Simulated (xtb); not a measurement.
xtb input:

```bash
xtb mol.xyz --gfn 2 --sp --chrg -1 --uhf 1
```
mol.xyz:
```
3

Si     0.85940154    -0.21254147     0.82318077
H      1.90355144    -0.47605547    -0.29003220
Cl    -0.81971605     0.20303742    -0.66085286
```

### Question
What final total energy does it print?

### Answer
-6.91378 Eh (GFN2-xTB).
